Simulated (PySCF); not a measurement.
From one molecule to another.

First species: C5H10N2SSi.
InChI=1S/C5H10N2SSi/c1-9(2,3)5-7-6-4-8-5/h4H,1-3H3

Second species: C4H10N2O2Si2.
SMILES: `CC(=O)O[Si@H](CC#N)[SiH2]N`

Levels: PBE0/pcSseg-1 for HOMO energy, LUMO energy and HOMO–LUMO gap. Geometries: GFN2-xTB. Each species is one conformer at its optimised geometry, gas phase, non-relativistic unless stated. Electronic properties by PySCF.

Dipoles, sizes and rotational constants follow the conformer. The torsions of the flexible species, by atom-mapped SMILES:
- `[CH3:1][Si:2]([CH3:3])([CH3:4])[c:5]1[n:6][n:7][cH:8][s:9]1`: C1–Si2–C5–N6 0°

The conformers of `CC(=O)O[Si@H](CC#N)[SiH2]N` aren't listed.

Values for the first species:

- HOMO energy: -7.49 eV
- LUMO energy: -1.26 eV
- HOMO–LUMO gap: 6.23 eV

Problem. Estimate the same properties for the second species, and the change in each.

Solution. 
```tsv
property	first	second	second less first
HOMO energy	-7.49 eV	-7.32 eV	+0.17 eV
LUMO energy	-1.26 eV	-0.69 eV	+0.57 eV
HOMO–LUMO gap	6.23 eV	6.63 eV	+0.40 eV
```

Time and hardware: of two timed runs behind this (PBE0/pcSseg-1 NMR shielding; inputs of 19 to 20 atoms), the shorter took 52 s of wall time and the longer 89 s, on one thread of Arm Neoverse N1 (where recorded). Some hosts were shared, so the times are rough.
